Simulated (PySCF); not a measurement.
C8H5F3.
SMILES with atom numbers: `[CH2:1]=[CH:2][CH2:3][C:4]#[C:5][C:6]#[C:7][C:8]([F:9])([F:10])[F:11]` (hydrogens: H12, H13 on C1; H14 on C2; H15, H16 on C3)

Level: CAM-B3LYP/def2-SVPD in PySCF, non-relativistic, on one gas-phase PBE0-D3(BJ)/def2-SVP geometry that isn't relaxed in the solvent. The solvent is an IEF-PCM continuum (van der Waals radii × 1.2), and excitations are vertical TDDFT with non-equilibrium linear response and a frozen core. Specific hydrogen bonds and non-electrostatic terms are outside this model.

Gas-phase singlets (H = HOMO, L = LUMO):

```
state  E (eV)  λ (nm)      f    leading configurations
   S1   4.543     273  0.000        H→L 41%, H-1→L 29%
   S2   4.749     261  0.001      H→L+1 27%, H-1→L 26%
   S3   4.764     260  0.000    H-1→L+1 41%, H→L+1 28%
   S4   6.774     183  0.438        H-2→L 64%, H→L 13%
   S5   6.984     178  0.067  H-2→L+1 54%, H-3→L+1 11%
```

Give the list for acetonitrile (ε = 35.69), n² = 1.81.

```json
{"state": "S1", "E (eV)": "4.535", "λ (nm)": "273", "f": "0.000", "leading configurations": "H-1→L 40%, H→L 29%", "change by rank (eV)": "-0.008"}
{"state": "S2", "E (eV)": "4.735", "λ (nm)": "262", "f": "0.001", "leading configurations": "H-1→L 24%, H-1→L+1 23%", "change by rank (eV)": "-0.014"}
{"state": "S3", "E (eV)": "4.753", "λ (nm)": "261", "f": "0.000", "leading configurations": "H-1→L+1 36%, H→L+1 24%", "change by rank (eV)": "-0.011"}
{"state": "S4", "E (eV)": "6.510", "λ (nm)": "190", "f": "0.475", "leading configurations": "H-2→L 48%, H→L 34%", "change by rank (eV)": "-0.264"}
{"state": "S5", "E (eV)": "6.720", "λ (nm)": "184", "f": "0.080", "leading configurations": "H-2→L+1 60%, H→L+1 32%", "change by rank (eV)": "-0.264"}
```

How does the list change in dimethylsulfoxide (ε = 46.83)?

```tsv
state	E (eV)	λ (nm)	f	leading configurations	change by rank (eV)
S1	4.535	273	0.000	H-1→L 40%, H→L 29%	-0.008
S2	4.733	262	0.002	H-1→L 24%, H-1→L+1 23%	-0.016
S3	4.751	261	0.000	H-1→L+1 36%, H→L+1 24%	-0.013
S4	6.495	191	0.561	H-2→L 45%, H→L 35%	-0.279
S5	6.714	185	0.101	H-2→L+1 58%, H→L+1 33%	-0.270
```

How do the frontier levels move from gas to dimethylsulfoxide?

```
orbital  gas (eV)  solvent (eV)  change (eV)
 LUMO+2      0.93          1.15        +0.22
 LUMO+1     -0.26         -0.23        +0.03
   LUMO     -0.37         -0.32        +0.05
   HOMO     -9.04         -8.92        +0.12
 HOMO-1     -9.09         -9.04        +0.05
 HOMO-2     -9.63         -9.34        +0.29
 HOMO-3    -11.77        -11.49        +0.28
```

The HOMO–LUMO gap goes from 8.67 to 8.60 eV. Rows go by rank; for HOMO-3, HOMO-2, HOMO-1, HOMO and LUMO+2 the atom shares or the degeneracy differ between the runs, so the row needn't follow one orbital.

Shape of the structure used: `[CH2:1]=[CH:2][CH2:3][C:4]#[C:5][C:6]#[C:7][C:8]([F:9])([F:10])[F:11]`: C1–C2–C3–C4 -124°.

Timing: 3 timed runs behind this (TDDFT CAM-B3LYP/def2-SVPD; inputs of 16 atoms) took 51 to 78 s of wall time each, on one thread of Intel Xeon 6975P-C. The hosts were shared with other jobs, which can slow a run.
